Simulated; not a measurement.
Question: Ra XLI, 48 electrons, occupied as [Kr] 4d10 4f2. All-electron calculation, Dirac Kohn-Sham, PBE, spin-unpolarised, spherical densities, finite nucleus; open shells are shared between the two j in proportion to 2j + 1; Fermi nuclear charge, rms radius 5.7211 fm. Program: a radial shooting solver on a logarithmic mesh with Libxc functionals. Some entries of the table are withheld. Estimate them.

orbital      occ.  eigenvalue (eV)  <r> (bohr)  <r^2> (bohr^2)
1s1/2           2        -105564.9     0.01457       0.0002965
2s1/2           2        -20741.74     0.06047        0.004400
2p1/2           2        -20046.16     0.04921        0.003056
2p3/2           4        -16971.65     0.05890        0.004227
3s1/2           2        -6380.068      0.1565         0.02815
3p1/2           2              (1)      0.1473         0.02537
3p3/2           4              (2)      0.1643         0.03134
3d3/2           4        -4848.172      0.1421         0.02363
3d5/2           6        -4701.165      0.1472         0.02522
4s1/2           2        -2658.757      0.3258          0.1197
4p1/2           2        -2518.155      0.3224             (3)
4p3/2           4        -2307.679      0.3504             (4)
4d3/2           4        -2083.438      0.3405          0.1329
4d5/2           6        -2041.090      0.3483          0.1389
4f5/2    0.857143              (5)      0.3210          0.1173
4f7/2     1.14286              (6)      0.3244          0.1196
5s1/2           0        -1432.313      0.5835             (7)
5p1/2           0        -1367.233      0.5886          0.3882
5p3/2           0        -1285.579      0.6261          0.4389

Answer: 
(1) 3p1/2 eigenvalue (eV): -6064.745
(2) 3p3/2 eigenvalue (eV): -5356.379
(3) 4p1/2 <r^2> (bohr^2): 0.1181
(4) 4p3/2 <r^2> (bohr^2): 0.1391
(5) 4f5/2 eigenvalue (eV): -1766.191
(6) 4f7/2 eigenvalue (eV): -1753.874
(7) 5s1/2 <r^2> (bohr^2): 0.3800

Time and hardware: the calculation behind this took 0.18 s of wall time on one thread (processor not recorded).
